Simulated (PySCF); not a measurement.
Job file and geometry (Å, from PBE0-D3(BJ)/def2-SVP) of an NMR shielding run on `CC[CH2][GeH2][O]C`, C$_{4}$H$_{12}$GeO, GIAO PBE0/pcSseg-1 NMR shielding, non-relativistic, gas phase (PySCF 2.14.0, density-fitted response routines); density fitting, a coarse starting grid and PySCF grid level 2 are the driver's defaults:

```
$ OMP_NUM_THREADS=1 python probes_run.py task.json out

{"job": {"kind": "nmr", "xc": "PBE0", "basis": "pcSseg-1"}, "charge": 0, "multiplicity": 1}
C     -2.068583     1.068611     0.509485
C     -1.789873    -0.027768    -0.507203
C     -0.879568    -1.139295     0.013422
Ge     0.946977    -0.566248     0.376062
O      1.378786     0.401560    -1.064254
C      2.612524     1.046149    -1.154875
H     -2.750540     1.829170     0.100355
H     -2.531594     0.661895     1.423486
H     -1.144733     1.588258     0.810631
H     -1.333117     0.414006    -1.407899
H     -2.745623    -0.474143    -0.832458
H     -1.288220    -1.587040     0.936216
H     -0.804172    -1.956149    -0.722484
H      1.925923    -1.759784     0.487316
H      1.109731     0.336602     1.622535
H      3.466351     0.339731    -1.147034
H      2.652780     1.602784    -2.105540
H      2.776061     1.774486    -0.335532
```

**Question.** Write the output of this run.

**Answer.** 
```
coarse grid: 62984 points
cycle   1  E = -2310.9430839547  dE = -3.401e-01  |g| = 1.120e+00  |ddm| = 3.612e+00
cycle   2  E = -2310.6755647452  dE =  2.675e-01  |g| = 1.599e+00  |ddm| = 1.861e+00
cycle   3  E = -2311.0784172918  dE = -4.029e-01  |g| = 2.789e-01  |ddm| = 1.442e+00
cycle   4  E = -2311.0914376276  dE = -1.302e-02  |g| = 7.567e-02  |ddm| = 2.205e-01
cycle   5  E = -2311.0921966500  dE = -7.590e-04  |g| = 1.243e-02  |ddm| = 5.949e-02
cycle   6  E = -2311.0922304067  dE = -3.376e-05  |g| = 4.500e-03  |ddm| = 1.465e-02
cycle   7  E = -2311.0922349772  dE = -4.571e-06  |g| = 7.039e-04  |ddm| = 3.849e-03
final grid: 133544 points
cycle   8  E = -2311.0923036866  dE = -4.156e-08  |g| = 8.356e-04  |ddm| = 2.166e-03
cycle   9  E = -2311.0923035959  dE =  9.067e-08  |g| = 1.080e-03  |ddm| = 1.585e-03
cycle  10  E = -2311.0923038391  dE = -2.432e-07  |g| = 9.958e-05  |ddm| = 8.580e-04
cycle  11  E = -2311.0923038410  dE = -1.887e-09  |g| = 2.655e-05  |ddm| = 8.687e-05
cycle  12  E = -2311.0923038411  dE = -9.823e-11  |g| = 4.010e-06  |ddm| = 2.175e-05
converged SCF energy = -2311.0923038411

GIAO shielding tensors (ppm)
atom      isotropic    diamagn.    paramagn.     s11        s22        s33       span
  0 C      168.141     248.039     -79.898    156.177    164.528    183.719     27.542
  1 C      166.020     246.198     -80.178    157.028    168.524    172.507     15.479
  2 C      166.444     252.835     -86.391    155.494    162.222    181.616     26.122
  3 Ge    1342.620    2757.972   -1415.352   1193.704   1287.474   1546.682    352.978
  4 O      345.323     403.634     -58.310    306.520    355.383    374.066     67.546
  5 C      127.874     239.053    -111.179     98.617    100.763    184.243     85.626
  6 H       30.150      28.364       1.786     25.775     26.938     37.738     11.963
  7 H       30.571      29.634       0.937     26.754     28.131     36.828     10.074
  8 H       30.116      31.572      -1.456     24.888     31.151     34.308      9.420
  9 H       29.486      31.721      -2.235     24.665     29.399     34.393      9.728
 10 H       29.733      29.237       0.496     23.748     28.298     37.153     13.405
 11 H       30.771      31.664      -0.893     26.161     28.807     37.346     11.186
 12 H       29.839      31.388      -1.549     24.396     28.336     36.785     12.389
 13 H       26.422      29.470      -3.048     20.324     21.587     37.355     17.031
 14 H       26.184      30.156      -3.971     20.835     21.769     35.949     15.114
 15 H       27.766      26.984       0.782     23.436     24.764     35.098     11.662
 16 H       27.418      27.247       0.171     22.931     24.629     34.694     11.762
 17 H       27.825      28.031      -0.207     23.523     25.036     34.914     11.390
```

**Question.** Turn these shieldings into chemical shifts. δ = σ(ref) − σ, references computed at the same level: ¹³C (184.41 ppm) and ¹H (31.27 ppm) against TMS; ⁷³Ge (1330.28 ppm) against GeMe4; ¹⁷O (334.56 ppm) vs H2O.

**Answer.** Averaging equivalent atoms: C 5: 56.5; C 1: 18.4; C 2: 18.0; C 0: 16.3; Ge 3: -12; O 4: -10.8; H 13/14: 4.96; H 15/16/17: 3.60; H 9/10: 1.66; H 6/7/8: 0.99; H 11/12: 0.96 ppm. Experimental scales use liquid or dissolved standards, which lie at an offset from isolated H2O (liquid H2O: subtract about 36 ppm).

Relativistic effects, spin–orbit coupling among them, are left out; they matter for Ge and for the light atoms bonded to it.

Size and cost of the density-fitted run: 186 basis functions, 52 s wall time on 1 thread of an Arm Neoverse N1, shared host; peak memory 1 GiB.
